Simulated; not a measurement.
Species: SrF, charge 0, doublet. SrF (SMILES [Sr][F], doublet).
B3LYP-D3(BJ)/def2-TZVP minimum from the program:
```xyz
2

Sr     0.0000     0.0000    -0.4018
F      0.0000     0.0000     1.6964
```
Charge 0, spin multiplicity 2.

Total energies in hartree. UHF or UKS for unpaired electrons; spin-orbit terms are left out. Cores are frozen in correlated methods (noble-gas shells, and filled d and f shells in the p block). Past Kr the def2 sets carry scalar-relativistic core potentials. Where a partner has so few electrons that a lower coupled-cluster level is exact, that level stands in. The restricted determinant of Sr ([Sr], singlet) is unstable towards broken spin symmetry in at least one set run. The spin of FSr ([F][Sr], doublet) was assumed, and the state is the lowest solution found for it.

```csv
species,HF/def2-TZVPP,CCSD(T)/def2-TZVPP,HF/def2-QZVPP,CCSD(T)/def2-QZVPP,CCSDT(Q)/def2-QZVPP
"1: SrF (SMILES [F][Sr], doublet)",-129.90662,-130.18797,-129.91519,-130.22460,-130.22486
2: Sr (singlet),-30.34712,-30.37281,-30.34716,-30.37311,-30.37311
3: F (doublet),-99.41180,-99.62506,-99.41589,-99.65118,-99.65148
```

### Question
Work out the atomisation energy (electronic, to ground-state atoms) in kcal/mol: take Hartree-Fock from def2-QZVPP, extrapolate the CCSD(T) correlation energy as X^-3 (X = 3, 4), and add CCSDT(Q) - CCSD(T) in def2-QZVPP. 1 hartree = 627.51 kcal/mol.

### Answer

Species 1: correlation (64·(-0.30941) - 27·(-0.28135))/37 = -0.32989; step -0.00026; E1 = -129.91519 + (-0.32989) + (-0.00026) = -130.24534
Species 2: correlation (64·(-0.02595) - 27·(-0.02569))/37 = -0.02614; step +0.00000; E2 = -30.34716 + (-0.02614) + (+0.00000) = -30.37330
Species 3: correlation (64·(-0.23529) - 27·(-0.21326))/37 = -0.25137; step -0.00030; E3 = -99.41589 + (-0.25137) + (-0.00030) = -99.66756
-1·E1 +1·E2 +1·E3 = 0.20448 hartree = 128.3 kcal/mol.
